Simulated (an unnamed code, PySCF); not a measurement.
C3H8OSi, SMILES OC1([SiH3])CC1. Atoms are numbered in the order given.

```xyz
13

O      0.0144     1.6713     0.0780
C     -0.2146     0.2778     0.0407
Si     1.3359    -0.7397    -0.2948
C     -1.2394    -0.1921     1.0399
C     -1.5863    -0.1787    -0.4235
H      0.1790     1.9658    -0.8284
H      0.9889    -2.1902    -0.3773
H      1.9335    -0.3078    -1.5952
H      2.3463    -0.5311     0.7810
H     -1.0924    -1.1508     1.5459
H     -1.6657     0.5978     1.6641
H     -1.6810    -1.1288    -0.9579
H     -2.2543     0.6144    -0.7712
```
Charge 0, spin multiplicity 1.

Geometry: B3LYP-D3(BJ)/def2-SVP. The structure was generated by enumeration, and PubChem lists no compound with its InChIKey, so it may never have been made. Other conformers were not sampled.

Two levels are set side by side: PBE-D3(BJ)/def2-SVP (unnamed code) and B3LYP-D3(BJ)/def2-SVP (unnamed code). Each level has its own optimised geometry; the coordinates shown are those of the second. Frequencies come from the Hessian of PySCF at each geometry. Differences are taken from unrounded values.

```csv
quantity,B3LYP-D3(BJ)
mean bond length (Å),1.358
bond O1–C2 (Å),1.413
bond C2–Si3 (Å),1.885
bond C2–C4 (Å),1.506
bond C2–C5 (Å),1.518
bond C4–C5 (Å),1.504
bond O1–H6 (Å),0.967
bond Si3–H7 (Å),1.494
bond Si3–H8 (Å),1.495
bond Si3–H9 (Å),1.491
bond C4–H10 (Å),1.094
bond C4–H11 (Å),1.093
bond C5–H12 (Å),1.094
bond C5–H13 (Å),1.094
highest harmonic wavenumber (cm⁻¹),3795
mean harmonic wavenumber (cm⁻¹),1332
zero-point energy (kcal/mol),62.85
```

What does PBE-D3(BJ) give, and how far is it from B3LYP-D3(BJ)? (The exact figures need the calculation; the answer reports its results.)


| quantity | PBE-D3(BJ) | PBE-D3(BJ) minus B3LYP-D3(BJ) |
|---|---|---|
| mean bond length (Å) | 1.366 | 0.008 |
| bond O1–C2 (Å) | 1.416 | 0.004 |
| bond C2–Si3 (Å) | 1.893 | 0.008 |
| bond C2–C4 (Å) | 1.511 | 0.005 |
| bond C2–C5 (Å) | 1.524 | 0.006 |
| bond C4–C5 (Å) | 1.508 | 0.004 |
| bond O1–H6 (Å) | 0.976 | 0.009 |
| bond Si3–H7 (Å) | 1.507 | 0.013 |
| bond Si3–H8 (Å) | 1.508 | 0.013 |
| bond Si3–H9 (Å) | 1.504 | 0.013 |
| bond C4–H10 (Å) | 1.102 | 0.008 |
| bond C4–H11 (Å) | 1.101 | 0.008 |
| bond C5–H12 (Å) | 1.102 | 0.008 |
| bond C5–H13 (Å) | 1.102 | 0.008 |
| highest harmonic wavenumber (cm⁻¹) | 3680 | -114 |
| mean harmonic wavenumber (cm⁻¹) | 1294 | -38 |
| zero-point energy (kcal/mol) | 61.04 | -1.81 |

Exact exchange shortens and stiffens bonds; PBE has none. Differences between two approximate levels are no errors against the true value.
